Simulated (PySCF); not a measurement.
# Whose spectrum? (oligomers)

All values: TDA PBE0/6-31G*, gas phase, PySCF SCF with an in-house response code, fitting set def2-universal-JFIT up to Ne and JKFIT beyond, grid level 1 (kernel 0), vertical, one conformer each, geometries GFN2-xTB; core orbitals frozen in the response, virtual orbitals above 1.5 Eh left out. The lowest 6 singlets were sought, and the brightest is taken among them. The runs took 0.9 to 30 CPU minutes each on shared server CPUs.

Some members have dark charge-transfer states, which this functional places too low.

One system has its HOMO at -6.56 eV, its LUMO at 0.17 eV and these singlet states:

| state | eV | f |
| --- | --- | --- |
| S1 | 5.59 | 0.001 |
| S2 | 5.67 | 0.000 |
| S3 | 5.75 | 0.014 |
| S4 | 5.77 | 0.006 |
| S5 | 5.79 | 0.011 |
| S6 | 5.85 | 0.002 |

(1) Which is it?
A. FC(F)(F)CCSCCSCCSCCSCCSCCSCCSCCSCCSC(F)(F)F (C20H36F6S9)
B. FC(F)(F)CCSCCSCCSC(F)(F)F (C8H12F6S3)
C. FC(F)(F)CCSCCSCCSCCSC(F)(F)F (C10H16F6S4)
D. FC(F)(F)CCSCCSCCSCCSCCSCCSCCSCCSCCSCCSCCSCCSCCSC(F)(F)F (C28H52F6S13)
E. FC(F)(F)CCSCCSCCSCCSCCSCCSC(F)(F)F (C14H24F6S6)

(2) How do the candidates compare?

Results:

(1) E.

(2) 
| system | HOMO / eV | LUMO / eV | S1 / eV | f(S1) | brightest state sought / eV |
| --- | --- | --- | --- | --- | --- |
| FC(F)(F)CCSCCSCCSC(F)(F)F | -6.53 | 0.08 | 5.59 | 0.007 | 6.27 |
| FC(F)(F)CCSCCSCCSCCSC(F)(F)F | -6.35 | 0.19 | 5.62 | 0.041 | 5.62 |
| FC(F)(F)CCSCCSCCSCCSCCSCCSC(F)(F)F | -6.56 | 0.17 | 5.59 | 0.001 | 5.75 |
| FC(F)(F)CCSCCSCCSCCSCCSCCSCCSCCSCCSC(F)(F)F | -6.01 | 0.31 | 5.33 | 0.001 | 5.54 |
| FC(F)(F)CCSCCSCCSCCSCCSCCSCCSCCSCCSCCSCCSCCSCCSC(F)(F)F | -5.96 | -0.29 | 5.04 | 0.003 | 5.29 |

Hardware for the timed run behind this: 4 threads of Intel Xeon Platinum 8488C. The host was shared with other jobs.
